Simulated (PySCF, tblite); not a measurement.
Isomers of CH9NPSi2 (doublet state). Calculated harmonic vibrations of the isolated species, GFN2-xTB (tblite), most abundant isotopes, no scaling. Errors from tens to a few hundred cm⁻¹ against measured bands are possible. Modes of hydrogen on phosphorus and silicon can be 10 to 20 % off. One conformer each. Open shells enter through the occupations alone, without spin polarisation, and single modes of such species can be off by tens of per cent.

Electronic energies: B3LYP/pcH-1 single points on the GFN2-xTB geometries (PySCF, gas phase).

```csv
SMILES,"electronic energy, lowest = 0 (kcal/mol)"
CN([SiH3])[SiH2][PH],0.0
[CH2]N([SiH3])[SiH2]P,14.3
CN([SiH3])[SiH]P,5.8
CN([SiH2])[SiH2]P,11.5
```

**Question.** How do GFN2-xTB zero-point energies change the relative energies?

**Answer.** 
| SMILES | ZPE (kcal/mol) | of it from modes above 1550 cm⁻¹ | electronic (kcal/mol) | with ZPE, lowest = 0 (kcal/mol) | lowest mode (cm⁻¹) | rings |
| --- | --- | --- | --- | --- | --- | --- |
| CN([SiH3])[SiH2][PH] | 57.4 | 31.8 | 0.0 | 0.0 | 34 | 0 |
| CN([SiH3])[SiH]P | 58.3 | 32.1 | 5.8 | 6.7 | 46 | 0 |
| CN([SiH2])[SiH2]P | 57.9 | 32.2 | 11.5 | 12.0 | 37 | 0 |
| [CH2]N([SiH3])[SiH2]P | 54.4 | 31.6 | 14.3 | 11.3 | 45 | 0 |

The zero-point energies span 3.9 kcal/mol, from `[CH2]N([SiH3])[SiH2]P` to `CN([SiH3])[SiH]P`. The lowest isomer stays, but the order above it changes.

**Question.** And how do the electronic energies of GFN2-xTB itself compare?

**Answer.** `CN([SiH3])[SiH2][PH]` 0.0; `CN([SiH3])[SiH]P` 5.4; `CN([SiH2])[SiH2]P` 15.4; `[CH2]N([SiH3])[SiH2]P` 18.8 kcal/mol, lowest = 0. Against the energies above, taken from the same isomer `CN([SiH3])[SiH2][PH]`, the largest difference is 4.5 kcal/mol.

**Question.** What do entropy and thermal enthalpy add at 298.15 K and 1 bar (rigid rotor, harmonic oscillator, one conformer each)?

**Answer.** 
| SMILES | point group | symmetry number | S (cal/(mol K)) | H − H(0) (kcal/mol) | ZPE + H − H(0) − TS (kcal/mol) |
| --- | --- | --- | --- | --- | --- |
| CN([SiH3])[SiH2][PH] | C1 | 1 | 98.9 | 6.76 | 34.7 |
| CN([SiH3])[SiH]P | C1 | 1 | 97.4 | 6.65 | 35.9 |
| CN([SiH2])[SiH2]P | C1 | 1 | 99.5 | 6.81 | 35.1 |
| [CH2]N([SiH3])[SiH2]P | C1 | 1 | 98.7 | 6.98 | 32.0 |

S holds R ln(2S + 1) for the spin.

Wall-clock times with 14 atoms in the input: PySCF (4 runs), 54 to 66 s each. They ran on one thread of Arm Neoverse V1 or Arm Neoverse V2. The times give a sense of scale. The hosts were shared with other jobs, which can slow a run.
